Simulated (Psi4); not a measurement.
C₆H₄Cl, charge +1, singlet, geometry from GFN2-xTB (a state made from the parent by changing its charge). Base run: HF/STO-3G (Psi4).

Geometry (Å):
```xyz
11

Cl     2.2154    -0.5918    -0.0740
C      0.5757    -0.2285    -0.0199
C     -0.5341    -0.9664     0.0086
C     -1.8488    -0.8371     0.0506
C     -2.2371     0.5183     0.0741
C     -1.2381     1.4757     0.0509
C      0.0887     1.1287     0.0067
H     -2.5766    -1.6331     0.0667
H     -3.2905     0.7526     0.1088
H     -1.5075     2.5244     0.0681
H      0.8749     1.8725    -0.0116
```
Charge +1, spin multiplicity 1.
All else is at Psi4's defaults (density fitting).
Base energy -680.95718 Eh.

Variants of this job, named by their change:

```
change                                        ΔE vs base (mEh)  SCF cycles  basis functions        outcome
--------------------------------------------  ----------------  ----------  ---------------  -------------
base                                                     0.000          10               43      converged
scf_type = pk                                            0.906          10               43      converged
cholesky_tolerance = 1e-3 (with scf_type cd)                 ?          10               43      converged
df_basis_scf = def2-universal-jkfit                      0.000          10               43      converged
cholesky_tolerance = 1e-6 (with scf_type cd)             0.937          10               43      converged
diis_max_vecs = 3                                        0.000          12               43      converged
scf_type = dfdirj+link                                  -1.733          10               43      converged
diis_max_vecs = 15                                       0.000          10               43      converged
scf_type = mem_df                                        0.000          10               43      converged
scf_type = dfdirj+cosx                                  -1.982          11               43      converged
puream = true                                            0.000          10               43      converged
e_convergence = 1e-10                                    0.000          13               43      converged
damping_percentage = 50                                      -           -               43  not converged
```

### Question
What belongs in the gaps?

### Answer

- cholesky_tolerance = 1e-3 (with scf_type cd), ΔE vs base (mEh): 16.168
